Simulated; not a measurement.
Cu(cat)(dadH) (C8H8CuN2O2) was relaxed with r2SCAN-D4 (def2-SVP) in these states: charge -1 singlet, neutral doublet, neutral quartet. The geometries follow in no particular order.

A:

Cartesian coordinates in Å:
```
Cu -0.279 0.395 -1.170
O -1.273 -0.260 0.344
C -0.416 -0.565 1.295
C -0.786 -1.163 2.515
C 0.155 -1.355 3.543
C 1.489 -0.977 3.353
C 1.894 -0.408 2.132
C 0.981 -0.236 1.073
O 1.325 0.185 -0.125
H -1.840 -1.436 2.650
H -0.161 -1.797 4.496
H 2.223 -1.128 4.154
H 2.938 -0.121 1.956
N 0.149 1.898 -2.345
C -0.366 1.722 -3.570
C -1.360 0.727 -3.669
N -1.350 -0.193 -2.695
H 1.018 2.436 -2.348
H -0.038 2.304 -4.444
H -2.093 0.718 -4.491
H -2.211 -0.745 -2.654
```

B:

```
atom   x (Å)   y (Å)   z (Å)
 Cu1  -1.257   0.161  -0.143
  O2   0.082   0.468   1.248
  C3   1.245   0.096   0.832
  C4   2.423   0.170   1.622
  C5   3.636  -0.228   1.086
  C6   3.725  -0.717  -0.247
  C7   2.602  -0.815  -1.049
  C8   1.334  -0.428  -0.538
  O9   0.237  -0.510  -1.211
 H10   2.339   0.553   2.643
 H11   4.545  -0.161   1.691
 H12   4.700  -1.025  -0.637
 H13   2.653  -1.194  -2.074
 N14  -2.535   0.793  -1.510
 C15  -3.785   0.651  -1.139
 C16  -3.983   0.347   0.254
 N17  -2.922  -0.092   0.888
 H18  -2.401   0.892  -2.518
 H19  -4.634   0.751  -1.829
 H20  -4.961   0.482   0.735
 H21  -3.044  -0.193   1.897
```

C:

| atom | x (Å) | y (Å) | z (Å) |
| --- | --- | --- | --- |
| Cu1 | 0.5045 | 1.1654 | 0.2870 |
| O2 | -0.9504 | -0.0014 | 0.9285 |
| C3 | -1.0025 | -1.0894 | 0.2515 |
| C4 | -1.9521 | -2.1238 | 0.4849 |
| C5 | -1.9263 | -3.2593 | -0.3006 |
| C6 | -0.9649 | -3.4186 | -1.3440 |
| C7 | -0.0248 | -2.4424 | -1.6095 |
| C8 | -0.0115 | -1.2526 | -0.8283 |
| O9 | 0.8227 | -0.2938 | -1.0012 |
| H10 | -2.6822 | -1.9873 | 1.2872 |
| H11 | -2.6534 | -4.0577 | -0.1247 |
| H12 | -0.9800 | -4.3346 | -1.9420 |
| H13 | 0.7177 | -2.5501 | -2.4047 |
| N14 | 1.9325 | 2.3268 | -0.3377 |
| C15 | 2.0068 | 3.4636 | 0.3537 |
| C16 | 1.0593 | 3.6185 | 1.3903 |
| N17 | 0.2046 | 2.6091 | 1.5534 |
| H18 | 2.6007 | 2.1868 | -1.0911 |
| H19 | 2.7569 | 4.2333 | 0.1347 |
| H20 | 1.0311 | 4.5163 | 2.0200 |
| H21 | -0.4887 | 2.6911 | 2.2925 |

Problem. Judge from the bond lengths which geometry belongs to which state (an estimate).

Solution. A is the charge -1 singlet (Cu1–O9 1.926 Å, Cu1–O2 1.926 Å, C8–O9 1.316 Å); B is the neutral doublet (Cu1–O9 1.955 Å, Cu1–O2 1.955 Å, C8–O9 1.289 Å); C is the neutral quartet (Cu1–O9 1.972 Å, Cu1–O2 1.972 Å, C8–O9 1.283 Å).

A triplet lies near this restricted singlet, and broken spin symmetry wasn't tried. At r2SCAN-D4/def2-SVP the highest occupied level of the relaxed charge -1 singlet lies above zero (up to 0.37 eV). By energy differences its removal costs 1.84 eV (each at its own geometry, to the charge 0 doublet, at PBE-D4/def2-TZVP). At r2SCAN-D4/def2-SVP the charge 0 doublet is spin-contaminated (final ⟨S²⟩ up to 1.00, 0.75 for a pure state). At PBE0-D4/def2-TZVP a triplet lies 0.16 eV below the charge -1 singlet.

Time and hardware: 3 timed runs behind this (r2SCAN-D4/def2-SVP relaxation; inputs of 21 atoms) needed 23 to 71 s of wall time each, on one NVIDIA H100 GPU, with 2 threads of AMD EPYC 7R13. Launch command: `dft run in.yaml --threads 2 --pin off --events-out ev --progress --plain --max-ram 32768MiB --backend cuda --devices 0, --max-vram 18GiB`. The hosts and some GPUs were shared, so the times are rough. The program was a development build.
